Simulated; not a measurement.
Consider the formal exchange of groups at a B–C bond: `BC[SiH2]BO` + `C1[SiH2][SiH2]1` → `BC1[SiH2][SiH2]1` + `C[SiH2]BO`.

Isolated molecules relaxed with PBE0-D4/def2-TZVP; ΔE leaves out vibrations. CCSD(T)/CBS adds triple-zeta CCSD(T) − MP2 to the extrapolated MP2 energy (def2 sets, frozen cores). Functionals use def2-TZVPP. Each species was taken in one conformer, which may not be the lowest.

| level | ΔE (eV) |
| --- | --- |
| ωB97X-V | -0.36 |
| ωB97M-V | -0.37 |

Question: What does CCSD(T)/CBS give? (Best estimate.)

Answer: Computed: -0.39 eV. The listed levels differ from it by 0.03, 0.02 eV.

Largest T1 diagnostic among the species: 0.014.

CCSD(T)/CBS has its own doubt, a few kJ/mol and more with outer-core shells, so smaller differences from it don't rank the levels.

Wall-clock times of runs on species here: CCSD(T)/def2-TZVPP single point (4 runs), 31 s to 7.1 min each. They ran on 2 to 4 threads of various AMD EPYC and Arm Neoverse processors. Shared hosts; development build.
